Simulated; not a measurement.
Consider the substitution at a C–C bond: `C#C[SiH2]CC` + NH₃ → `C#C[SiH2]CN` + CH₄.

Isolated molecules relaxed with PBE0-D4/def2-TZVP; ΔE leaves out vibrations. CCSD(T)/CBS adds triple-zeta CCSD(T) − MP2 to the extrapolated MP2 energy (def2 sets, frozen cores). This one scheme is used for every species. Functionals use def2-TZVPP. One conformer a species, not always the lowest.

`C#C[SiH2]CC`:

Cartesian coordinates in Å:
```
C 1.668 0.543 2.322
C 0.708 0.711 1.610
Si -0.739 0.926 0.511
C -0.915 -0.564 -0.608
C 0.302 -0.811 -1.494
H 2.514 0.401 2.955
H -1.946 1.106 1.359
H -0.524 2.161 -0.288
H -1.814 -0.416 -1.217
H -1.115 -1.436 0.024
H 0.496 0.041 -2.152
H 1.201 -0.972 -0.895
H 0.163 -1.691 -2.127
```

NH₃:

```xyz
4

N    -0.017    0.060    0.275
H    -0.332    0.833   -0.299
H     0.933   -0.150   -0.005
H    -0.583   -0.743    0.029
```

`C#C[SiH2]CN`:

Cartesian coordinates in Å:
```
C 1.183 -2.387 -0.630
C 0.320 -1.678 -0.173
Si -0.952 -0.548 0.505
C -0.243 1.192 0.510
N 0.204 1.551 -0.828
H 1.938 -3.023 -1.033
H -2.162 -0.640 -0.347
H -1.279 -0.980 1.889
H -1.055 1.864 0.810
H 0.526 1.261 1.296
H 0.916 0.908 -1.152
H 0.605 2.480 -0.846
```

CH₄:

```xyz
5

C     0.000    0.000    0.000
H    -0.288   -1.000    0.321
H     0.574   -0.067   -0.924
H     0.609    0.468    0.773
H    -0.894    0.599   -0.170
```

```
      species  r2SCAN-D4 energy (Eh)
`C#C[SiH2]CC`             -446.61907
          NH₃              -56.54866
`C#C[SiH2]CN`             -462.65333
          CH₄              -40.50108
```

Task: Work out ΔE.

Result: ΔE = (-462.65333) + (-40.50108) − (-446.61907) − (-56.54866) = 0.01332 Eh = +35.0 kJ/mol. CCSD(T)/CBS gives +38.7 kJ/mol.

Largest T1 diagnostic among the species: 0.011.

In def2-TZVPP, CCSD(T) changes the Hartree–Fock value by +4.7 kJ/mol (the triples alone add +0.1 kJ/mol) and MP2 changes it by +7.2 kJ/mol.

Wall-clock times of runs on species here (4 to 13 atoms): PBE0-D4/def2-TZVPP single point (4 runs), 0.25 to 3.1 s each on 2 to 4 threads; r2SCAN-D4/def2-TZVPP single point (4 runs), 0.6 to 5.5 s each on 2 to 4 threads; PBE0-D4/def2-TZVP vibrational analysis (2 runs), 1.7 to 7.5 s each on 2 threads; PBE0-D4/def2-TZVP relaxation (4 runs), 0.85 to 23 s each on 2 to 4 threads; CCSD(T)/def2-TZVPP single point (4 runs), 0.55 s to 3.2 min each on 2 to 4 threads. They ran on various AMD EPYC, Arm Neoverse and Intel Xeon processors (where recorded). Some hosts were shared with other jobs. The program was a development build.
